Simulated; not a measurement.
Reactions of C$_{3}$H$_{7}$NSi (`C=C[SiH2]C=N`).

Isolated molecules relaxed with PBE0-D4/def2-TZVP; ΔE leaves out vibrations. CCSD(T)/CBS adds triple-zeta CCSD(T) − MP2 to the extrapolated MP2 energy (def2 sets, frozen cores). This one scheme is used for every species. Functionals use def2-TZVPP. B3LYP here is the variant with VWN-RPA as its local correlation; programs differ in this. Elements past krypton have def2 core potentials. For Ge, Se, Sn outer-core shells are correlated without core-valence functions, which leaves a few kJ/mol of doubt a bond. Scalar relativity is left out up to krypton. Each species was taken in one conformer, which may not be the lowest.

```
                                                                   reaction  B3LYP-D4 (kJ/mol)
            `C=C[SiH2]C=N` + `CS[S][GeH3]` → `C=C[SiH2][S][GeH3]` + `CSC=N`               -104
         `C=C[SiH2]C=N` + `[SeH][SnH3]` → `N=C[SiH2][SeH]` + `C=[CH][SnH3]`                 37
`C=C[SiH2]C=N` + `F[SiH2]S[SiH](F)F` → `C=C[SiH2]S[SiH](F)F` + `N=C[SiH2]F`                 -7
                                `C=C[SiH2]C=N` + BH₃ → `B[SiH2]C=N` + `C=C`                 16
                `C=C[SiH2]C=N` + `FC(F)(F)S` → `C=CSC(F)(F)F` + `N=C[SiH3]`                 34
              `C=C[SiH2]C=N` + `N=C[SiH2]N` → `N=C[SiH2][SiH2]N` + `C=CC=N`                 -8
                                `C=C[SiH2]C=N` + H–F → `N=C[SiH2]F` + `C=C`               -134
                                            `C=C[SiH2]C=N` → `C=C[SiH]1CN1`                  9
                                             `C=C[SiH2]C=N` → `C#C[SiH2]CN`                 37
                          `C=C[SiH2]C=N` + `NBCl` → `N=CNBCl` + `C=C[SiH3]`                 15
```

Question: Give the CCSD(T)/CBS values in the same order. (Estimate.)

Answer: The calculation gave: -106, 32, -5, 17, 39, -3, -129, 3, 25, 23 kJ/mol.

Largest T1 diagnostic: 0.014, for `B[SiH2]C=N`.

Wall times of runs on species here (2 to 13 atoms): PBE0-D4/def2-TZVPP single point (25 runs), 0.15 to 8.5 s each on 2 to 4 threads, plus one NVIDIA H100 GPU for 2 of the runs; PBE0-D4/def2-TZVP vibrational analysis (18 runs), 1.2 s to 3 min each on 2 to 4 threads, plus one NVIDIA H100 GPU for one of the runs. They ran on various AMD EPYC, Arm Neoverse and Intel Xeon processors (where recorded). Some hosts and some GPUs were shared, so the times are rough. The program was a development build.
